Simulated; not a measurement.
Two members of one family (Same ligands, another metal), computed with an electronic-structure code in the gas phase; def2 core potentials for Mo, W, no spin–orbit coupling. The two geometries come from different levels. A dash marks a value that wasn't run or was left out as unsound. The structures are stationary points that may keep the symmetry of their start. Remarks come from the PBE and PBE0 runs and from stability tests at other levels; not every state was tested.

First: MoOCl4 (singlet, charge 0, PBE-D4/def2-SVP geometry).

```xyz
6

Mo    0.0211    0.0755   -0.0325
O     0.4288    1.5576   -0.6672
Cl    1.6805   -0.3224    1.5241
Cl    1.1216   -1.4247   -1.4004
Cl   -1.9047   -0.4915   -1.1754
Cl   -1.3473    0.6056    1.7514
```

```tsv
level	HOMO (eV)	LUMO (eV)	gap (eV)	vertical IE (eV)	vertical triplet (eV)
PBE-D4/def2-SVP	-7.56	-6.14	1.42	–	–
PBE-D4/def2-TZVP	-7.63	-6.21	1.42	10.28	1.39
r2SCAN-D4/def2-TZVP	-7.98	-6.36	1.62	–	1.34
PBE0-D4/def2-SVP	-8.97	-5.81	3.17	–	–
PBE0-D4/def2-TZVP	-8.97	-5.78	3.19	10.82	1.27
```

Metal–donor distances: 1 × O 1.66 Å, 4 × Cl 2.31 Å. Remarks: restricted SCF unstable in HF.

Second: WOCl4 (singlet, charge 0, B3LYP-D4/def2-SVP geometry).

```xyz
6

W    -0.0357   -0.0353    0.0771
O    -0.6837   -0.6887    1.4826
Cl    2.2339    0.0990    0.5210
Cl   -0.1053    2.2516    0.4399
Cl   -1.8742    0.2625   -1.3011
Cl    0.4649   -1.8891   -1.2196
```

**Question.** Estimate how these quantities change from the first to the second (second minus first).

**Answer.** 
```json
{"level": "PBE-D4/def2-SVP", "Δ HOMO (eV)": "-0.05", "Δ LUMO (eV)": "0.53", "Δ gap (eV)": "0.58", "Δ vertical IE (eV)": "–", "Δ vertical triplet (eV)": "–"}
{"level": "PBE-D4/def2-TZVP", "Δ HOMO (eV)": "-0.03", "Δ LUMO (eV)": "0.57", "Δ gap (eV)": "0.60", "Δ vertical IE (eV)": "0.04", "Δ vertical triplet (eV)": "0.63"}
{"level": "r2SCAN-D4/def2-TZVP", "Δ HOMO (eV)": "-0.04", "Δ LUMO (eV)": "0.63", "Δ gap (eV)": "0.67", "Δ vertical IE (eV)": "–", "Δ vertical triplet (eV)": "0.68"}
{"level": "PBE0-D4/def2-SVP", "Δ HOMO (eV)": "-0.06", "Δ LUMO (eV)": "0.61", "Δ gap (eV)": "0.67", "Δ vertical IE (eV)": "–", "Δ vertical triplet (eV)": "–"}
{"level": "PBE0-D4/def2-TZVP", "Δ HOMO (eV)": "-0.05", "Δ LUMO (eV)": "0.65", "Δ gap (eV)": "0.71", "Δ vertical IE (eV)": "0.07", "Δ vertical triplet (eV)": "0.80"}
```

Metal–donor distances: 1 × O 1.68 Å, 4 × Cl 2.32 Å.

Wall-clock times with 6 atoms in the input: PBE-D4/def2-SVP single point (2 runs), 2.1 to 2.3 s each on 2 to 4 threads; PBE0-D4/def2-SVP single point (2 runs), 3.6 to 4.1 s each on 2 to 4 threads; PBE-D4/def2-TZVP single point (6 runs), 3.8 to 8.5 s each on 2 to 4 threads; PBE-D4/def2-SVP relaxation, 7.5 s on 2 threads; r2SCAN-D4/def2-TZVP single point (4 runs), 9 to 20 s each on 2 to 4 threads; B3LYP-D4/def2-SVP relaxation, 14 s on 4 threads; PBE0-D4/def2-TZVP single point (6 runs), 8.5 to 19 s each on 2 to 4 threads. They ran on AMD EPYC 7R13 or Intel Xeon Platinum 8175M. The times give a sense of scale, and aren't a controlled comparison. The hosts were shared, and the program was a development build.
